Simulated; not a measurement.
Species: Md I. Configuration: [Rn] 5f13 7s2. All-electron calculation, non-relativistic Kohn-Sham, PBE, spin-polarised, spherical densities, point nucleus; open shells are filled with parallel spins first (spin-orbit coupling, left out, can overturn this in heavy ions); relativity is left out, which matters for an element this heavy. Program: a radial shooting solver on a logarithmic mesh with Libxc functionals.

Local quantities along the radius. ELF = 1/(1 + alpha^2) is the electron localisation function; alpha = (tau - tau_W)/tau_unif compares the Pauli kinetic energy density with that of the uniform gas (summed over spins); -r V(r) is the screened charge that the Kohn-Sham potential of spin up presents (atomic units); 4 pi r^2 rho is in e/bohr; r v_xc is r times the local exchange-correlation potential of spin up (hartree bohr).

r (bohr)    ELF      alpha  -r V(r)  4 pi r^2 rho   r v_xc
0.001328  0.999    0.02944    100.2         12.64  -0.1442
0.001843  0.999    0.03388    99.80         21.95  -0.1815
0.002559  0.998    0.04119    99.32         36.62  -0.2288
0.003552  0.997    0.05406    98.66         57.79  -0.2866
0.004892  0.994    0.07798    97.78         83.84  -0.3514
0.006791  0.983     0.1303    96.57         111.0  -0.4211
0.009427  0.937     0.2584    94.94         129.0  -0.4839
0.01309   0.740     0.5930    92.80         130.1  -0.5284
0.01817   0.401      1.223    90.00         123.0  -0.5558
0.02522   0.376      1.289    86.43         134.7  -0.6269
0.03501   0.632     0.7628    82.00         172.8  -0.7990
0.0486    0.678     0.6896    76.50         190.6  -0.9203
0.06746   0.427      1.158    69.88         169.0  -0.9474
0.09365   0.500     0.9996    62.27         178.1   -1.096
0.13      0.654     0.7271    53.80         183.3   -1.264
0.1805    0.358      1.339    44.67         135.2   -1.206
0.2485    0.609     0.8009    35.80         145.2   -1.457
0.345     0.638     0.7531    27.27         106.3   -1.463
0.4789    0.256      1.706    19.66         51.64   -1.190
0.6648    0.694     0.6633    13.29         54.31   -1.511
0.9229    0.490      1.019    8.186         31.57   -1.385
1.281     0.410      1.200    4.871         15.35   -1.234
1.779     0.562     0.8826    2.918         7.360   -1.114
2.469     0.228      1.840    1.737         2.106  -0.8060
3.427     0.114      2.787    1.101        0.7312  -0.6373
4.758     0.931     0.2728   0.9021        0.4913  -0.7392
6.605     1.000    0.01940   0.5799        0.1738  -0.5489
9.169     1.000   0.001383   0.3945       0.02314  -0.3920
12.73     1.000  0.0001030   0.1689     0.0008950  -0.1688

On this mesh the ELF has minima near r = 0.021, 0.079, 0.18, 0.48, 1.1, 2.9 bohr, which separate the shells, and maxima near 0.041 (0.70), 0.13 (0.65), 0.29 (0.72), 0.66 (0.69), 1.8 (0.56).

Run time: the calculation behind this needed 0.36 s of wall time on one thread (processor not recorded).
